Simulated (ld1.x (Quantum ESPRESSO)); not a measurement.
# Ce (Z = 58) PAW: all-electron and pseudo phase curves

```json
{
 "Element": "Ce",
 "Generator": "ld1.x (Quantum ESPRESSO) 7.5",
 "Type": "PAW",
 "Functional": "LDA (PZ)",
 "Relativity": "fully relativistic",
 "Frozen core": "[Kr] 4d10",
 "Valence charge": "12",
 "Reference configuration": "4f1 5s2 5p6 5d0 6s0 6p0 (charge +3)",
 "Partial waves": "5s (bound): rcut 2.25, rcutus 2.90 bohr; 6s (bound, empty): rcut 2.25, rcutus 2.90 bohr; 5p (bound): rcut 2.15, rcutus 2.20 bohr; 6p (bound, empty): rcut 2.15, rcutus 2.20 bohr; 5d (bound, empty): rcut 2.60, rcutus 3.25 bohr; 5d channel at -1.15 Ry: rcut 2.60, rcutus 3.25 bohr; 4f (bound): rcut 1.30, rcutus 1.45 bohr; 4f channel at 1.5 Ry: rcut 1.30, rcutus 1.45 bohr",
 "Local potential": "all-electron potential smoothed inside 2.30 bohr (lloc = -2)",
 "Core correction": "a·sin(br)/r model core, default radius (ld1.x builds one for every PAW set, though the input has nlcc=.false.)",
 "Augmentation charge": "PSQ, inside the norm-conserving radii"
}
```

Open shells are filled in proportion to 2j + 1 (rel_dist='average').

The phase is arctan(r·u′/u) with u = r·R(r), unwrapped; energies in Ry, scanned from -7 to 5 Ry. A pole is an energy at which the radial function vanishes at the test radius. The pseudo phase is shifted by a multiple of π to meet the all-electron one at the reference energy, and phase errors are pseudo minus all-electron; the curves can meet again beyond the range given. Levels narrower than the energy grid can be missing from the lists of poles.

```
channel  radius (bohr)  reference energy (Ry)  poles, all-electron       poles, pseudo  unbroken range about the reference energy with phases within 0.05 rad  phase error 1 Ry above the reference energy (rad)
      s           3.56                  -1.52         -4.68, -0.31  -4.68, -0.39, 2.49                                                              below 0.3                                             -0.010
   p1/2           3.56                  -1.21          -3.50, 0.45         -3.50, 0.44                                                              below 2.3                                             -0.001
   p3/2           3.56                  -1.16          -3.27, 0.65         -3.27, 0.64                                                              below 2.5                                             -0.001
   d3/2           3.56                  -1.76          -1.50, 2.21         -1.50, 0.33                                                             below -0.4                                             -0.004
   d5/2           3.56                  -1.74          -1.47, 2.27         -1.47, 0.26                                                             below -0.4                                             -0.005
   f5/2           3.56                  -2.14    -2.13, 0.62, 4.60   -2.13, 0.62, 4.68                                                        the whole range                                             +0.001
   f7/2           3.56                  -2.12    -2.10, 0.63, 4.62   -2.10, 0.63, 4.70                                                        the whole range                                             +0.001
```

The ghost test of this file was not conclusive.

Phases in the f7/2 channel:

| E (Ry) | all-electron | pseudo |
| --- | --- | --- |
| -7.00 | 1.457 | 1.457 |
| -6.74 | 1.454 | 1.454 |
| -6.48 | 1.451 | 1.451 |
| -6.22 | 1.448 | 1.448 |
| -5.96 | 1.445 | 1.445 |
| -5.70 | 1.442 | 1.442 |
| -5.44 | 1.438 | 1.438 |
| -5.18 | 1.434 | 1.434 |
| -4.92 | 1.429 | 1.429 |
| -4.66 | 1.425 | 1.425 |
| -4.40 | 1.419 | 1.419 |
| -4.14 | 1.413 | 1.413 |
| -3.88 | 1.406 | 1.406 |
| -3.62 | 1.398 | 1.398 |
| -3.36 | 1.388 | 1.388 |
| -3.10 | 1.377 | 1.377 |
| -2.84 | 1.363 | 1.363 |
| -2.58 | 1.343 | 1.343 |
| -2.32 | 1.307 | 1.307 |
| -2.06 | -1.740 | -1.740 |
| -1.80 | -1.841 | -1.841 |
| -1.54 | -1.895 | -1.895 |
| -1.28 | -1.973 | -1.972 |
| -1.02 | -2.114 | -2.112 |
| -0.76 | -2.452 | -2.448 |
| -0.50 | -3.384 | -3.375 |
| -0.24 | -4.199 | -4.195 |
| 0.02 | -4.485 | -4.483 |
| 0.28 | -4.614 | -4.613 |
| 0.54 | -4.692 | -4.691 |
| 0.80 | -4.750 | -4.749 |
| 1.06 | -4.801 | -4.801 |
| 1.32 | -4.856 | -4.856 |
| 1.58 | -4.928 | -4.928 |
| 1.84 | -5.042 | -5.042 |
| 2.10 | -5.293 | -5.290 |
| 2.36 | -6.088 | -6.069 |
| 2.62 | -7.151 | -7.135 |
| 2.88 | -7.502 | -7.493 |
| 3.14 | -7.638 | -7.632 |
| 3.40 | -7.711 | -7.706 |
| 3.66 | -7.758 | -7.753 |
| 3.92 | -7.792 | -7.787 |
| 4.18 | -7.818 | -7.813 |
| 4.44 | -7.840 | -7.835 |
| 4.70 | -7.860 | -7.854 |
| 4.96 | -7.879 | -7.872 |

Run time: the calculation behind this took 5.2 s of wall time on one thread (processor not recorded).
